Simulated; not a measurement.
Hs+, configuration [Rn] 5f14 6d5 7s2.

Method: Dirac Kohn-Sham, exchange-only B88, spin-unpolarised, spherical densities, finite nucleus; open shells fill j = l - 1/2 first; Fermi nuclear charge, rms radius 5.97 fm (estimated from 0.836 A^(1/3) + 0.57 fm); computed with a radial shooting solver on a logarithmic mesh with Libxc functionals.

Energy parts (hartree):
| part | energy |
|---|---|
| total | -42856.7065 |
| kinetic | 58849.2031 |
| electron-nucleus | -116504.7771 |
| Hartree | 15446.9792 |
| exchange | -648.1117 |

Orbitals (lengths in bohr, moments of r in powers of bohr; <r^-3> diverges for s and p1/2; r(max) is where P^2 peaks):
| orbital | occ. | eigenvalue (hartree) | <r^-3> | r(max) |
|---|---|---|---|---|
| 1s1/2 | 2 | -6375.754 | - | 0.005810 |
| 2s1/2 | 2 | -1272.735 | - | 0.03715 |
| 2p1/2 | 2 | -1237.919 | - | 0.02481 |
| 2p3/2 | 4 | -913.2823 | 64360 | 0.03611 |
| 3s1/2 | 2 | -337.4102 | - | 0.1064 |
| 3p1/2 | 2 | -320.5669 | - | 0.09709 |
| 3p3/2 | 4 | -242.7456 | 17180 | 0.1191 |
| 3d3/2 | 4 | -216.2927 | 3105 | 0.09030 |
| 3d5/2 | 6 | -202.3881 | 2133 | 0.09579 |
| 4s1/2 | 2 | -94.30453 | - | 0.2355 |
| 4p1/2 | 2 | -86.17262 | - | 0.2299 |
| 4p3/2 | 4 | -64.33691 | 4944 | 0.2706 |
| 4d3/2 | 4 | -51.62108 | 867.8 | 0.2566 |
| 4d5/2 | 6 | -47.96006 | 575.7 | 0.2674 |
| 4f5/2 | 6 | -31.23148 | 154.5 | 0.2198 |
| 4f7/2 | 8 | -30.17157 | 140.9 | 0.2244 |
| 5s1/2 | 2 | -23.55953 | - | 0.4721 |
| 5p1/2 | 2 | -20.00990 | - | 0.4778 |
| 5p3/2 | 4 | -13.95388 | 1362 | 0.5557 |
| 5d3/2 | 4 | -8.77411 | 212.3 | 0.5784 |
| 5d5/2 | 6 | -7.90033 | 137.6 | 0.6013 |
| 6s1/2 | 2 | -4.10251 | - | 0.9563 |
| 6p1/2 | 2 | -2.90981 | - | 1.014 |
| 5f5/2 | 6 | -1.93155 | 25.04 | 0.6645 |
| 6p3/2 | 4 | -1.79039 | 232.5 | 1.217 |
| 5f7/2 | 8 | -1.76664 | 22.30 | 0.6783 |
| 7s1/2 | 2 | -0.53451 | - | 2.305 |
| 6d3/2 | 4 | -0.51188 | 19.41 | 1.531 |
| 6d5/2 | 1 | -0.43615 | 11.47 | 1.631 |
| 7p1/2 | 0 | -0.31338 | - | 2.756 |
| 7p3/2 | 0 | -0.22076 | 18.50 | 3.506 |

The highest occupied level is 6d5/2 at -11.868 eV. Summed over all electrons, <r^2> = 72.18 bohr^2, which gives a Langevin (diamagnetic) susceptibility term of -57.2 x 10^-6 cm^3/mol. For comparison, the ionisation energy in NIST's Atomic Spectra Database is 18.2 eV (semi-empirical). In exact Kohn-Sham theory the highest level is minus the ionisation energy, but local and semilocal functionals leave it too shallow, through self-interaction and a potential that decays too fast; potentials with the right tail come closer. The density falls to 0.001 e/bohr^3 at r = 4.34 bohr.

Beside tabulated values, note that spin-unpolarised runs miss the spin-polarisation part of the exchange energy of open shells.

Run time: the run behind this needed 0.29 s on one thread (processor not recorded).
